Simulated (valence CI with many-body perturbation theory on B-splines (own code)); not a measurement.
# Energy levels of Rg XCVI

Computed by relativistic CI+MBPT: six valence electrons over a frozen Dirac-Fock core [Ne], radial functions for each j: 9 s, 9 p, 8 d, 6 f, 3 g, 1 h, with the one-electron correlation potential Σ1, the two-electron term Σ2, the three-electron term Σ3, Breit, model QED; selected CI, second order for the rest, scaled by the run's own slope (own B-spline code, finite nucleus).

No measured spectrum was set against this ion. As an estimate, large intervals hold to a few tenths of a per cent, small ones and those within an open d or f shell to about a per cent. Among the levels kept, up to 1700 cm⁻¹ of a level comes from second order outside the variational space, and about a tenth of that is noise between levels of different J, which matters for small intervals. The start configuration was taken from a lighter ion of the sequence.

Levels 1 to 45 of 47, with energies above the lowest level, (3s^2 3p1/2^2 3p3/2^2) J=2. "Leading %" is the weight of the configuration and term that name the level; weights of strongly mixed levels are sums over their largest components and can fall short, and the name can then belong to a minority configuration. In the jj column 3d3/2^4 stands for four electrons in 3d with j = 3/2. Lifetimes count E1, E2, E3, M1 and M2 decay at the calculated energies, and are blank where another channel may lead or the interval is too uncertain; long ones can be off by a factor of two.

| No. | Configuration | Term | J | E (eV) | Leading % | g | Lifetime | Leading jj |
| --- | --- | --- | --- | --- | --- | --- | --- | --- |
| 1 | 3s2 3p4 | 3P | 2 | 0.0 | 67 | 1.303 |  | 3s^2 3p1/2^2 3p3/2^2 (100 %) |
| 2 | 3s2 3p4 | 1S | 0 | 33.9 | 66 |  | 31.1 ms | 3s^2 3p1/2^2 3p3/2^2 (100 %) |
| 3 | 3s2 3p3 3d | 3D° | 2 | 401.3 | 33 | 1.029 | 37.8 ps | 3s^2 3p1/2^2 3p3/2 3d3/2 (100 %) |
| 4 | 3s2 3p3 3d | 3F° | 3 | 415.8 | 27 | 1.041 | 88.3 ps | 3s^2 3p1/2^2 3p3/2 3d3/2 (100 %) |
| 5 | 3s2 3p3 3d | 3D° | 1 | 417.1 | 37 | 1.046 | 16.9 ps | 3s^2 3p1/2^2 3p3/2 3d3/2 (100 %) |
| 6 | 3s2 3p3 3d | 3P° | 0 | 418.1 | 66 |  | 69.8 ms | 3s^2 3p1/2^2 3p3/2 3d3/2 (100 %) |
| 7 | 3s2 3p2 3d2 | 3F | 2 | 820.4 | 41 | 0.757 | 12.9 ps | 3s^2 3p1/2^2 3d3/2^2 (100 %) |
| 8 | 3s2 3p2 3d2 | 3P | 0 | 865.6 | 60 |  | 9.35 ps | 3s^2 3p1/2^2 3d3/2^2 (100 %) |
| 9 | 3s2 3p3 3d | 3F° | 4 | 923.0 | 52 | 1.221 | 1.36 ns | 3s^2 3p1/2^2 3p3/2 3d5/2 (100 %) |
| 10 | 3s2 3p3 3d | 3D° | 2 | 939.7 | 34 | 1.189 | 477 fs | 3s^2 3p1/2^2 3p3/2 3d5/2 (100 %) |
| 11 | 3s2 3p3 3d | 3D° | 3 | 967.5 | 48 | 1.202 | 181 fs | 3s^2 3p1/2^2 3p3/2 3d5/2 (100 %) |
| 12 | 3s2 3p3 3d | 3D° | 1 | 988.3 | 30 | 1.060 | 280 fs | 3s^2 3p1/2^2 3p3/2 3d5/2 (100 %) |
| 13 | 3s2 3p2 3d2 | 3F | 3 | 1352.9 | 34 | 1.052 | 314 fs | 3s^2 3p1/2^2 3d3/2 3d5/2 (100 %) |
| 14 | 3s2 3p2 3d2 | 3P | 2 | 1370.9 | 23 | 1.140 | 296 fs | 3s^2 3p1/2^2 3d3/2 3d5/2 (100 %) |
| 15 | 3s2 3p2 3d2 | 1G | 4 | 1375.8 | 27 | 1.023 | 294 fs | 3s^2 3p1/2^2 3d3/2 3d5/2 (100 %) |
| 16 | 3s2 3p2 3d2 | 3P | 1 | 1382.2 | 38 | 1.476 | 285 fs | 3s^2 3p1/2^2 3d3/2 3d5/2 (100 %) |
| 17 | 3s2 3p2 3d2 | 3F | 4 | 1898.6 | 35 | 1.165 | 160 fs | 3s^2 3p1/2^2 3d5/2^2 (100 %) |
| 18 | 3s2 3p2 3d2 | 3P | 2 | 1916.3 | 23 | 1.175 | 146 fs | 3s^2 3p1/2^2 3d5/2^2 (100 %) |
| 19 | 3s2 3p2 3d2 | 3P | 0 | 1959.7 | 62 |  | 135 fs | 3s^2 3p1/2^2 3d5/2^2 (100 %) |
| 20 | 3s2 3p4 | 3P | 1 | 2807.1 | 100 | 1.473 | 3.99 ps | 3s^2 3p1/2 3p3/2^3 (100 %) |
| 21 | 3s2 3p4 | 1D | 2 | 2819.9 | 67 | 1.127 | 4.03 ps | 3s^2 3p1/2 3p3/2^3 (100 %) |
| 22 | 3s 3p5 | 3P° | 2 | 3158.0 | 80 | 1.405 | 27.5 fs | 3s 3p1/2^2 3p3/2^3 (80 %) |
| 23 | 3s2 3p3 3d | 5D° | 1 | 3175.7 | 32 | 1.140 | 71.3 fs | 3s^2 3p1/2 3p3/2^2 3d3/2 (73 %) |
| 24 | 3s2 3p3 3d | 3F° | 2 | 3188.8 | 40 | 1.033 | 1.55 ps | 3s^2 3p1/2 3p3/2^2 3d3/2 (96 %) |
| 25 | 3s2 3p3 3d | 5D° | 0 | 3191.5 | 55 |  | 4.45 ps | 3s^2 3p1/2 3p3/2^2 3d3/2 (100 %) |
| 26 | 3s2 3p3 3d | 3G° | 3 | 3199.5 | 38 | 1.028 | 490 fs | 3s^2 3p1/2 3p3/2^2 3d3/2 (100 %) |
| 27 | 3s2 3p3 3d | 3D° | 1 | 3202.8 | 26 | 1.078 | 36.5 fs | 3s^2 3p1/2 3p3/2^2 3d3/2 (66 %) |
| 28 | 3s2 3p3 3d | 3G° | 4 | 3207.8 | 50 | 1.016 | 17.1 ps | 3s^2 3p1/2 3p3/2^2 3d3/2 (100 %) |
| 29 | 3s2 3p3 3d | 3F° | 2 | 3235.8 | 69 | 0.762 | 139 fs | 3s^2 3p1/2 3p3/2^2 3d3/2 (98 %) |
| 30 | 3s2 3p3 3d | 3D° | 3 | 3263.1 | 32 | 1.134 | 7.20 fs | 3s^2 3p1/2 3p3/2^2 3d3/2 (100 %) |
| 31 | 3s2 3p3 3d | 3D° | 2 | 3282.3 | 31 | 1.237 | 4.34 fs | 3s^2 3p1/2 3p3/2^2 3d3/2 (86 %) |
| 32 | 3s2 3p3 3d | 3P° | 1 | 3294.4 | 27 | 1.217 | 5.50 fs | 3s^2 3p1/2 3p3/2^2 3d3/2 (92 %) |
| 33 | 3s2 3p3 3d | 3D° | 1 | 3319.7 | 24 | 1.058 | 2.66 fs | 3s^2 3p1/2 3p3/2^2 3d3/2 (68 %) |
| 34 | 3s 3p4 3d | 5D | 2 | 3534.8 | 30 | 1.356 | 66.0 fs | 3s 3p1/2^2 3p3/2^2 3d3/2 (93 %) |
| 35 | 3s 3p4 3d | 5P | 1 | 3540.7 | 36 | 1.662 | 48.0 fs | 3s 3p1/2^2 3p3/2^2 3d3/2 (93 %) |
| 36 | 3s 3p4 3d | 5D | 3 | 3551.5 | 27 | 1.252 | 41.7 fs | 3s 3p1/2^2 3p3/2^2 3d3/2 (97 %) |
| 37 | 3s 3p4 3d | 3F | 4 | 3556.6 | 37 | 1.173 | 43.3 fs | 3s 3p1/2^2 3p3/2^2 3d3/2 (92 %) |
| 38 | 3s 3p4 3d | 3D | 1 | 3578.5 | 14 | 1.037 | 31.6 fs | 3s 3p1/2^2 3p3/2^2 3d3/2 (60 %) |
| 39 | 3s2 3p2 3d2 | 5G | 2 | 3582.5 | 19 | 0.841 | 89.4 fs | 3s^2 3p1/2 3p3/2 3d3/2^2 (69 %) |
| 40 | 3s 3p4 3d | 3D | 1 | 3596.2 | 31 | 0.413 | 66.2 fs | 3s^2 3p1/2 3p3/2 3d3/2^2 (50 %) |
| 41 | 3s2 3p2 3d2 | 3G | 3 | 3597.0 | 18 | 0.930 | 29.8 fs | 3s^2 3p1/2 3p3/2 3d3/2^2 (52 %) |
| 42 | 3s 3p4 3d | 3P | 0 | 3598.3 | 54 |  | 27.3 fs | 3s 3p1/2^2 3p3/2^2 3d3/2 (71 %) |
| 43 | 3s 3p4 3d | 3D | 2 | 3611.8 | 28 | 1.099 | 25.0 fs | 3s 3p1/2^2 3p3/2^2 3d3/2 (81 %) |
| 44 | 3s2 3p2 3d2 | 3H | 4 | 3623.3 | 36 | 0.966 | 19.1 fs | 3s^2 3p1/2 3p3/2 3d3/2^2 (93 %) |
| 45 | 3s2 3p2 3d2 | 5G | 3 | 3624.7 | 21 | 0.950 | 7.47 fs | 3s^2 3p1/2 3p3/2 3d3/2^2 (68 %) |

The ionisation energy to 3s2 3p3 2P°_3/2 of the next ion comes out as 15590 eV. All 47 levels together are meant to be complete up to 3693.5 eV.

Timing: the calculation behind this needed 6.8 min of wall time on one thread of Intel Xeon at 2.3 GHz. The host was shared, so the time is rough.
